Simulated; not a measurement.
Reactions of C$_{2}$H$_{2}$AlF$_{5}$O, SMILES `[F][Al]([F])[O]CC(F)(F)F`.

Computed with an electronic-structure code on PBE0-D4/def2-TZVP structures; ΔE is electronic, products minus reactants. CCSD(T)/CBS is the MP2 limit (def2-TZVPP, def2-QZVPP) plus CCSD(T) − MP2 in def2-TZVPP, frozen cores. This one scheme is used for every species. Functionals use def2-TZVPP. def2 core potentials past Kr. For I, In, Se outer-core shells are correlated without core-valence functions, which leaves a few kJ/mol of doubt a bond. Scalar relativity is left out up to krypton. One conformer a species, not always the lowest. Close contacts that the SMILES don't draw, and that count in the energies: F···Al 2.03 Å in `[F][Al]([F])[O]CC(F)(F)F`; F···In 2.52 Å in `[F][In]([F])[O]CC(F)(F)F`.

```csv
reaction,PBE0-D4 (eV),CCSD/CBS(def2) (eV),MP2/CBS(def2) (eV)
`[F][Al]([F])[O]CC(F)(F)F` + H₂ → `C[O][Al]([F])[F]` + `FC(F)F`,-0.18,-0.22,-0.17
`[F][Al]([F])[O]CC(F)(F)F` + `N=C=O` → `O=C=[N][Al]([F])[F]` + `OCC(F)(F)F`,0.03,0.03,0.05
`[F][Al]([F])[O]CC(F)(F)F` + NH₃ → `[NH2][Al]([F])[F]` + `OCC(F)(F)F`,0.48,0.50,0.51
`[F][Al]([F])[O]CC(F)(F)F` + H₂Se → `FC(F)(F)[SeH]` + `C[O][Al]([F])[F]`,0.70,0.74,0.68
`[F][Al]([F])[O]CC(F)(F)F` + HI → `FC(F)(F)CI` + `[OH][Al]([F])[F]`,-0.20,-0.28,-0.43
`[F][Al]([F])[O]CC(F)(F)F` + `[OH][In]([F])[F]` → `[F][In]([F])[O]CC(F)(F)F` + `[OH][Al]([F])[F]`,0.06,-0.01,-0.02
`[F][Al]([F])[O]CC(F)(F)F` + H₂O → `[OH][Al]([F])[F]` + `OCC(F)(F)F`,0.10,0.11,0.12
`[F][Al]([F])[O]CC(F)(F)F` + `CCO` → `CC[O][Al]([F])[F]` + `OCC(F)(F)F`,0.12,0.12,0.12
`[F][Al]([F])[O]CC(F)(F)F` + `OBCl` → `FC(F)(F)OBCl` + `C[O][Al]([F])[F]`,0.55,0.57,0.61
`[F][Al]([F])[O]CC(F)(F)F` + `[F][In]([F])[SiH3]` → `[F][Al]([F])[SiH3]` + `[F][In]([F])[O]CC(F)(F)F`,1.71,1.71,1.76
```

Problem. Give the CCSD(T)/CBS values in the same order. (An estimate is asked.)

Solution. Computed: -0.15, 0.07, 0.53, 0.74, -0.29, -0.01, 0.14, 0.15, 0.61, 1.67 eV.

Largest T1 diagnostic: 0.018, for `N=C=O`.

Wall-clock times of runs on species here (2 to 11 atoms): PBE0-D4/def2-TZVPP single point (23 runs), 0.05 to 13 s each on 2 to 4 threads, plus one NVIDIA H100 GPU for 2 of the runs; PBE0-D4/def2-TZVP vibrational analysis (21 runs), 0.15 s to 2.5 min each on 2 to 4 threads, plus one NVIDIA H100 GPU for one of the runs. They ran on various AMD EPYC and Arm Neoverse processors (where recorded). Some hosts and some GPUs were shared, and the program was a development build.
